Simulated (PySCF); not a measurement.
# Working out the ionisation energy of Ce²⁰⁺

Ce²⁰⁺ [Kr] 4d2 (3F) → Ce²¹⁺ [Kr] 4d1 (2D). Calculation: PySCF 2.14, in an uncontracted even-tempered set (20 s from 1.2 bohr⁻², ratio 2.5; 14 p from 1.5 bohr⁻², ratio 2.5; 9 d from 1.5 bohr⁻², ratio 2.5; 4 f from 6.2 bohr⁻², ratio 2.7; 4 g from 9.2 bohr⁻², ratio 2.7); the spin-free X2C one-electron Hamiltonian (Gaussian nucleus). Frozen: [Ar] 3d10; the 43 highest virtual orbitals dropped. Energies in hartree (1 hartree = 27.21139 eV):

```tsv
part	Ce²⁰⁺ (lower)	Ce²¹⁺ (upper)
UHF	-8693.483931	-8672.249019
CCSD correlation	-0.343645	-0.332159
(T)	-0.003313	-0.003432
```

Q: What does Hartree-Fock give?

A: (-8672.249019) − (-8693.483931) = 21.234912 hartree = 577.831 eV.

Q: What do CCSD and CCSD(T) give?

A: The CCSD correlation energies differ by 0.011486 hartree = 0.313 eV and the triples by -0.000119 hartree = -0.003 eV, so CCSD gives 578.144 eV and CCSD(T) 578.141 eV.

Reference: 579 ± 4 eV (theoretical estimate listed by NIST; NIST Atomic Spectra Database, ionization energies), between the lowest levels; spin-orbit coupling is absent from the calculation.

What remains against the reference includes basis incompleteness, the frozen core and higher excitations.

Cost: of two of the runs behind this (PySCF), the shorter took 44 s of wall time and the longer 52 s, on 2 threads of AMD EPYC 7R13. The hosts were shared with other jobs, which can slow a run. Work shared with other runs, such as the integrals, isn't counted.
